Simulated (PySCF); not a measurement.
All of these have the formula C4H4F4O2. Method used: TDDFT B3LYP/def2-SVPD, vertical, gas phase, core orbitals frozen in the response (PySCF 2.14.0, density-fitted response routines). Geometries: GFN2-xTB; one conformer of each isolated species. Triplets are in the Tamm–Dancoff approximation.

A. `F[C@H]1OC(F)(F)O[C@@H](F)C1`
B. `C=CO[C@H](F)OC(F)(F)F`
C. `FC(F)[C@@H]1O[C@H](F)O[C@@H]1F`
D. `CO/C(=C\F)OC(F)(F)F`

Lowest singlet levels (six at most, fewer where fewer were computed) with oscillator strengths:

1. 8.25 eV (f 0.011); 8.74 eV (f 0.012); 8.99 eV (f 0.010); 9.31 eV (f 0.002); 9.56 eV (f 0.023); 9.66 eV (f 0.006); T1 8.07 eV
2. 8.20 eV (f 0.004); 8.51 eV (f 0.003); 8.97 eV (f 0.022); 9.10 eV (f 0.012); 9.23 eV (f 0.006); 9.34 eV (f 0.018); T1 8.02 eV
3. 5.76 eV (f 0.014); 6.68 eV (f 0.001); 6.76 eV (f 0.000); 6.98 eV (f 0.315); 7.32 eV (f 0.001); 7.68 eV (f 0.018); T1 4.38 eV
4. 6.87 eV (f 0.111); 7.18 eV (f 0.294); 7.51 eV (f 0.034); 7.73 eV (f 0.006); 8.05 eV (f 0.024); 8.56 eV (f 0.001); T1 4.40 eV

**Question.** Which spectrum belongs to which structure?

**Answer.** 1 = A, 2 = C, 3 = D, 4 = B.
- A: S1 at 8.25 eV, HOMO→LUMO (98%); Löwdin shares by element: HOMO oxygen 33% or more, carbon 23% or more, fluorine 8% or more (atoms not listed hold the other 36%); LUMO carbon 29% or more, hydrogen 27% or more (atoms not listed hold the other 44%); HOMO -9.22 and LUMO -0.06 eV.
- B: S1 at 6.87 eV, HOMO→LUMO+1 (59%), HOMO→LUMO (36%); Löwdin shares by element: HOMO carbon 65% or more, oxygen 22% or more; LUMO carbon 68% or more, oxygen 8% or more, hydrogen 6% or more (atoms not listed hold the other 18%); HOMO -7.62 and LUMO -0.51 eV.
- C: S1 at 8.20 eV, HOMO→LUMO (94%); Löwdin shares by element: HOMO oxygen 40% or more, carbon 20% or more, fluorine 7% or more (atoms not listed hold the other 33%); LUMO hydrogen 29% or more, carbon 14% or more, oxygen 12% or more (atoms not listed hold the other 45%); HOMO -9.10 and LUMO 0.06 eV.
- D: S1 at 5.76 eV, HOMO→LUMO (94%); Löwdin shares by element: HOMO carbon 53% or more, oxygen 17% or more, fluorine 14% or more (atoms not listed hold the other 16%); LUMO carbon 51% or more, fluorine 10% or more (atoms not listed hold the other 39%); HOMO -6.83 and LUMO 0.02 eV; point group Cs, 1 of its 6 listed states under f = 0.0005.
A and C have S1 within 0.06 eV of each other; their strongest listed levels stand at 9.56 eV (f 0.023) and 8.97 eV (f 0.022).

Without π bonds the low states are Rydberg-like; a valence basis with one diffuse set may place them up to an eV too high.

Run times: 4 timed runs behind this (TDDFT B3LYP/def2-SVPD; inputs of 14 atoms) took 1.7 to 2.1 min of wall time each, on one thread of Arm Neoverse N1. The hosts were shared with other jobs, which can slow a run.
